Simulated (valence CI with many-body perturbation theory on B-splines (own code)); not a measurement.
E1 transitions of Ts³⁶⁺

Level of theory: valence CI with perturbative core correlation (CI+MBPT): three valence electrons over a frozen Dirac-Fock core [Xe] 4f14 5d10, radial functions for each j: 8 s, 8 p, 9 d, 9 f, 6 g, 3 h, 2 i, with the one-electron correlation potential Σ1 (screened to all orders), the two-electron term Σ2, the three-electron term Σ3, Breit, model QED; selected single and double excitations, second order for the rest (own B-spline code, finite nucleus).

No measured spectrum was set against this ion. As an estimate, large intervals hold to a few tenths of a per cent, small ones and those within an open d or f shell to about a per cent. The start configuration was taken from a lighter ion of the sequence.

Lines 101 to 150 of 195 in falling wavelength, among levels below 469280 cm⁻¹, chosen from the strongest by gf and those to the six lowest levels. Wavelengths and rates use the calculated energies. Electric multipoles are in the length gauge, E1 and E2 with the static RPA response of the core. Weak lines are less certain than strong ones. Lines between different terms over intervals too small for the method are left out, as are lines whose strength nearly cancels. The highest levels of a list are the least certain.

Levels are named by their leading jj configuration (3d3/2^4 stands for four electrons in 3d with j = 3/2), which in mixed levels can hold well under half, so a name can repeat and another be missing. Letters in brackets count levels of one name in rising energy.

| λ vac (nm) | Upper | Lower | A (s⁻¹) | log gf | Branch % |
| --- | --- | --- | --- | --- | --- |
| 45.55 | (5f5/2^2 6s) J=3/2 | (5f5/2^3) J=3/2 | 6.50e+05 | -4.09 | 59.8 |
| 45.21 | (5f5/2 5f7/2 6s) J=13/2 | (5f5/2^2 5f7/2) J=11/2 [b] | 9.04e+05 | -3.41 | 68.8 |
| 44.81 | (5f7/2^2 6s) J=13/2 | (5f5/2 5f7/2^2) J=11/2 [a] | 1.55e+05 | -4.19 | 9.6 |
| 44.72 | (5f7/2^2 6s) J=11/2 | (5f5/2 5f7/2^2) J=9/2 [b] | 5.54e+04 | -4.70 | 1.4 |
| 44.62 | (5f5/2 5f7/2 6s) J=11/2 [a] | (5f5/2^2 5f7/2) J=9/2 [a] | 1.54e+04 | -5.26 | 4.0 |
| 44.46 | (5f7/2^2 6s) J=5/2 | (5f5/2 5f7/2^2) J=3/2 [b] | 5.28e+04 | -5.03 | 1.5 |
| 44.29 | (5f5/2 5f7/2 6s) J=9/2 [b] | (5f5/2^2 5f7/2) J=7/2 [a] | 2.13e+04 | -5.20 | 1.2 |
| 44.27 | (5f5/2 5f7/2 6s) J=3/2 [a] | (5f5/2^2 5f7/2) J=3/2 [b] | 2.59e+05 | -4.52 | 14.0 |
| 44.25 | (5f5/2 5f7/2 6s) J=5/2 [b] | (5f5/2^2 5f7/2) J=3/2 [b] | 3.21e+05 | -4.25 | 13.6 |
| 44.19 | (5f5/2 5f7/2 6s) J=5/2 [a] | (5f5/2^2 5f7/2) J=7/2 [a] | 7.06e+05 | -3.91 | 46.3 |
| 44.12 | (5f5/2 5f7/2 6s) J=9/2 [a] | (5f5/2^2 5f7/2) J=9/2 [a] | 7.46e+00 | -8.66 | 0.0 |
| 44.10 | (5f5/2 5f7/2 6s) J=3/2 [a] | (5f5/2^2 5f7/2) J=5/2 [b] | 6.71e+05 | -4.11 | 36.2 |
| 44.08 | (5f5/2 5f7/2 6s) J=5/2 [b] | (5f5/2^2 5f7/2) J=5/2 [b] | 4.09e+05 | -4.15 | 17.3 |
| 43.98 | (5f5/2^2 6s) J=5/2 | (5f5/2^3) J=3/2 | 1.62e+06 | -3.55 | 90.0 |
| 43.82 | (5f5/2 5f7/2 6s) J=5/2 [a] | (5f5/2^2 5f7/2) J=3/2 [a] | 1.08e+05 | -4.73 | 7.1 |
| 43.78 | (5f5/2 5f7/2 6s) J=11/2 [b] | (5f5/2^2 5f7/2) J=11/2 [b] | 8.99e+05 | -3.51 | 49.5 |
| 43.68 | (5f5/2 5f7/2 6s) J=5/2 [a] | (5f5/2^2 5f7/2) J=5/2 [a] | 1.18e+05 | -4.69 | 7.7 |
| 43.54 | (5f5/2^2 6s) J=7/2 | (5f5/2^3) J=9/2 | 4.83e+04 | -4.96 | 83.2 |
| 43.46 | (5f5/2 5f7/2 6s) J=7/2 [a] | (5f5/2^2 5f7/2) J=9/2 [a] | 8.83e+04 | -4.70 | 9.6 |
| 43.22 | (5f5/2 5f7/2 6s) J=7/2 [b] | (5f5/2^2 5f7/2) J=7/2 [a] | 1.03e+05 | -4.64 | 3.8 |
| 43.16 | (5f7/2^2 6s) J=9/2 | (5f5/2 5f7/2^2) J=9/2 [a] | 3.82e+05 | -3.97 | 25.9 |
| 43.11 | (5f5/2 5f7/2 6s) J=13/2 | (5f5/2^2 5f7/2) J=15/2 | 7.67e+04 | -4.52 | 5.8 |
| 42.73 | (5f5/2 5f7/2 6s) J=7/2 [b] | (5f5/2^2 5f7/2) J=5/2 [a] | 1.76e+05 | -4.41 | 6.6 |
| 42.15 | (5f7/2^2 6s) J=11/2 | (5f5/2 5f7/2^2) J=11/2 [a] | 4.04e+05 | -3.89 | 10.2 |
| 41.84 | (5f5/2 5f7/2 6s) J=9/2 [b] | (5f5/2^2 5f7/2) J=9/2 [a] | 2.25e+05 | -4.23 | 13.0 |
| 41.71 | (5f5/2 5f7/2 6s) J=3/2 [b] | (5f5/2^2 5f7/2) J=3/2 [b] | 4.21e+05 | -4.36 | 6.9 |
| 41.63 | (5f5/2 5f7/2 6s) J=11/2 [a] | (5f5/2^2 5f7/2) J=11/2 [a] | 9.11e+04 | -4.55 | 23.5 |
| 41.57 | (5f5/2^2 6s) J=9/2 | (5f5/2^3) J=9/2 | 2.00e+05 | -4.29 | 93.2 |
| 41.57 | (5f5/2 5f7/2 6s) J=3/2 [b] | (5f5/2^2 5f7/2) J=5/2 [b] | 5.66e+05 | -4.23 | 9.3 |
| 41.47 | (5f7/2^2 6s) J=5/2 | (5f5/2 5f7/2^2) J=5/2 [a] | 1.06e+06 | -3.79 | 29.2 |
| 41.20 | (5f5/2 5f7/2 6s) J=9/2 [a] | (5f5/2^2 5f7/2) J=11/2 [a] | 1.31e+05 | -4.48 | 26.1 |
| 41.01 | (5f7/2^2 6s) J=7/2 | (5f5/2 5f7/2^2) J=9/2 [a] | 6.32e+05 | -3.89 | 18.6 |
| 40.88 | (5f7/2^2 6s) J=13/2 | (5f5/2 5f7/2^2) J=13/2 [a] | 1.69e+05 | -4.23 | 10.4 |
| 40.88 | (5f5/2 5f7/2 6s) J=7/2 [b] | (5f5/2^2 5f7/2) J=9/2 [a] | 5.34e+05 | -3.97 | 19.9 |
| 40.49 | (5f5/2 5f7/2 6s) J=13/2 | (5f5/2^2 5f7/2) J=13/2 | 2.50e+05 | -4.06 | 19.0 |
| 40.31 | (5f5/2 5f7/2 6s) J=5/2 [b] | (5f5/2^2 5f7/2) J=7/2 [a] | 2.92e+05 | -4.37 | 12.4 |
| 40.08 | (5f5/2 5f7/2 6s) J=1/2 | (5f5/2^2 5f7/2) J=3/2 [b] | 2.67e+06 | -3.89 | 42.1 |
| 40.06 | (5f5/2 5f7/2 6s) J=1/2 | (5f5/2^2 5f7/2) J=1/2 | 4.91e+05 | -4.63 | 7.8 |
| 40.00 | (5f5/2 5f7/2 6s) J=5/2 [b] | (5f5/2^2 5f7/2) J=3/2 [a] | 1.04e+06 | -3.82 | 44.1 |
| 39.90 | (5f5/2 5f7/2 6s) J=3/2 [a] | (5f5/2^2 5f7/2) J=5/2 [a] | 2.44e+04 | -5.63 | 1.3 |
| 39.88 | (5f5/2 5f7/2 6s) J=5/2 [b] | (5f5/2^2 5f7/2) J=5/2 [a] | 2.71e+04 | -5.41 | 1.1 |
| 39.79 | (5f7/2^2 6s) J=5/2 | (5f5/2 5f7/2^2) J=3/2 [a] | 1.02e+06 | -3.84 | 28.0 |
| 39.34 | (5f5/2 5f7/2 6s) J=11/2 [b] | (5f5/2^2 5f7/2) J=13/2 | 4.89e+05 | -3.87 | 26.9 |
| 39.21 | (5f5/2 5f7/2 6s) J=9/2 [b] | (5f5/2^2 5f7/2) J=11/2 [a] | 6.98e+03 | -5.79 | 0.4 |
| 38.66 | (5f7/2^2 6s) J=11/2 | (5f5/2 5f7/2^2) J=13/2 [a] | 5.13e+05 | -3.86 | 13.0 |
| 37.91 | (5f5/2 5f7/2 6s) J=3/2 [b] | (5f5/2^2 5f7/2) J=3/2 [a] | 1.92e+06 | -3.78 | 31.7 |
| 37.81 | (5f5/2 5f7/2 6s) J=3/2 [b] | (5f5/2^2 5f7/2) J=5/2 [a] | 8.43e+04 | -5.14 | 1.4 |
| 37.55 | (5f5/2 5f7/2 6s) J=11/2 [b] | (5f5/2^2 5f7/2) J=9/2 [a] | 2.45e+04 | -5.21 | 1.3 |
| 36.56 | (5f5/2 5f7/2 6s) J=1/2 | (5f5/2^2 5f7/2) J=3/2 [a] | 1.07e+06 | -4.37 | 16.9 |
| 36.50 | (5f5/2^2 6s) J=1/2 | (5f5/2^3) J=3/2 | 1.41e+05 | -5.25 | 51.4 |

Question: How does gf follow from A for the line at 39.34 nm?

Answer: gf = 1.4992 × (2J+1)_upper × A / σ², with σ = 254194 cm⁻¹ and 2J+1 = 12: gf = 0.000136.

Time and hardware: the calculation behind this took 2.7 min (wall time) on one thread of Arm Neoverse V1. The host was shared, so the time is rough.
